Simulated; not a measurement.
Computed with frozen-core CCSD(T)/def2-TZVPP // B3LYP-D3(BJ)/def2-SVP.

Input:
```yaml
crystal:
  periodic: [false, false, false]
  atoms:
    - { symbol: Si, position_ang: [1.680681, 0.016309, 0.37759] }
    - { symbol: Si, position_ang: [-0.850917, 1.393755, -0.548372] }
    - { symbol: Si, position_ang: [-0.873217, -1.736258, -0.195458] }
    - { symbol: O, position_ang: [0.731436, 1.319162, -0.037372] }
    - { symbol: O, position_ang: [-1.444456, -0.100225, -0.560869] }
    - { symbol: O, position_ang: [0.78664, -1.314154, 0.255513] }
    - { symbol: O, position_ang: [3.156124, 0.184525, 0.752044] }
    - { symbol: O, position_ang: [-1.503177, 2.719419, -0.951617] }
    - { symbol: O, position_ang: [-1.68311, -2.482432, 0.90864] }
basis:
  gaussian: { orbitals: def2-TZVPP }
correlation:
  method: ccsd_t
total_charge: -1
magnetization:
  spin_polarized: true
  initial_magnetization: 1
```

Output:

```
Functional definition: HF
1960 factors; integrals over basis functions are off by at most 1.1e-3 eV
mean field evaluation 1: about -35815.1420 eV, gradient 5.3e1 eV
mean field evaluation 2: about -35815.1513 eV, gradient 5.3e1 eV
mean field evaluation 4: about -35826.2172 eV, gradient 5.4e0 eV
mean field evaluation 8: about -35826.5015 eV, gradient 3.1e-1 eV
mean field evaluation 16: about -35815.1418 eV, gradient 5.3e1 eV
mean field evaluation 32: about -35823.6333 eV, gradient 1.1e1 eV
mean field -35826.50336928 eV, -1316.5997147447 hartree, gradient 1.8e-6 eV, S^2 0.758824; 0 other end points of the search recorded, 0 dependent functions left out
21 core orbitals not correlated
reference -35826.50336928 eV, -1316.5997147447 hartree; 25, 24 occupied and 266, 267 virtual orbitals, 1960 factors
second order -46.64522832 eV of doubles, -0.00000000 eV of singles
cycle   1  -44.67924533 eV  change     2.0e0 eV  update   2.0e-1
cycle   2  -45.95128578 eV  change    -1.3e0 eV  update   6.9e-2
cycle   3  -46.27508212 eV  change   -3.2e-1 eV  update   3.7e-2
cycle   4  -46.27046902 eV  change    4.6e-3 eV  update   1.2e-2
cycle   5  -46.25287696 eV  change    1.8e-2 eV  update   6.6e-3
cycle   6  -46.25406489 eV  change   -1.2e-3 eV  update   3.5e-3
cycle   7  -46.25658208 eV  change   -2.5e-3 eV  update   1.9e-3
cycle   8  -46.25647648 eV  change    1.1e-4 eV  update   9.6e-4
cycle   9  -46.25663659 eV  change   -1.6e-4 eV  update   4.5e-4
cycle  10  -46.25739597 eV  change   -7.6e-4 eV  update   2.4e-4
cycle  11  -46.25672068 eV  change    6.8e-4 eV  update   1.4e-4
cycle  12  -46.25672557 eV  change   -4.9e-6 eV  update   6.6e-5
cycle  13  -46.25678372 eV  change   -5.8e-5 eV  update   4.1e-5
cycle  14  -46.25675713 eV  change    2.7e-5 eV  update   1.9e-5
perturbative correction -2.08005809 eV, -0.0764407249 hartree
Total energy: -35874.84018449 eV, -1318.3760599401 hartree
```

Cost: about 4 core-hours (a rough figure).
